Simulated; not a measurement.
One group Y is varied and pulled off as a radical: adamantane-like cage (HSn)3(YSn)O6. Isolated molecules, 0 K electronic values unless said otherwise. Each species was relaxed from one start; no search for lower structures was made at this level. In the def2 sets, heavy atoms carry core potentials. Strings in code marks are SMILES.

Computed with CAM-B3LYP-D3(BJ)/def2-SVP // B3LYP-D3(BJ)/def2-SVP. All candidates: neutral, multiplicity 1.

```
Item              Value
-------------  --------
dipole moment    1.81 D
HOMO           -9.67 eV
HOMO–LUMO gap   8.71 eV
```

Say which member has these values.
(A) adamantane-like cage (HSn)3(vinylSn)O6
(B) adamantane-like cage (HSn)3(methylSn)O6
(C) adamantane-like cage (HSn)3(isopropylSn)O6
(D) adamantane-like cage (HSn)3(2,2,2-trifluoroethylSn)O6

D, adamantane-like cage (HSn)3(2,2,2-trifluoroethylSn)O6. The others give adamantane-like cage (HSn)3(vinylSn)O6: 1.37 D, -9.47 eV, 8.73 eV; adamantane-like cage (HSn)3(methylSn)O6: 1.39 D, -9.44 eV, 8.74 eV; adamantane-like cage (HSn)3(isopropylSn)O6: 1.99 D, -9.09 eV, 8.42 eV
